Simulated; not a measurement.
Results of a calculation; reference values are marked as such.
Valence configurations of the nobelium ion No3+ (all share [Rn]). Code: a radial shooting solver on a logarithmic mesh with Libxc functionals. Model: scalar-relativistic Kohn-Sham, PBE, spin-polarised, spherical densities, finite nucleus; open shells are filled with parallel spins first (spin-orbit coupling, left out, can overturn this in heavy ions); Fermi nuclear charge, rms radius 5.9 fm (estimated from 0.836 A^(1/3) + 0.57 fm). Energies are relative to 5f13; eigenvalues in eV for spin up.

valence,E (eV),moment (Bohr magnetons),e(5f),e(6d),e(7p),e(7s)
5f13,0.000,1,-37.005,-,-,-
5f12.5 7p0.5,10.079,2,-41.587,-,-19.073,-
5f12 7s1,13.293,3,-44.558,-,-,-27.780
5f12 6d1,14.005,3,-42.551,-25.872,-,-
5f12 7p1,21.618,3,-46.238,-,-20.412,-
5f11.5 7s0.5 7p1,30.331,4,-50.120,-,-21.178,-29.880
5f11 6d1 7p1,39.630,5,-51.941,-30.407,-21.077,-
5f10.5 6d2 7s0.5,40.299,6,-52.070,-29.513,-,-29.034
5f10.5 6d1 7s0.5 7p1,50.166,6,-55.903,-32.082,-21.796,-31.052

NIST lists [Rn] 5f13 as the ground configuration; this level of theory agrees among the configurations tried. The energies are those of spherical high-spin densities, not of single terms.

Cost: 9 timed runs behind this took 0.46 to 0.5 s of wall time each (median 0.47 s), on one thread (processor not recorded).
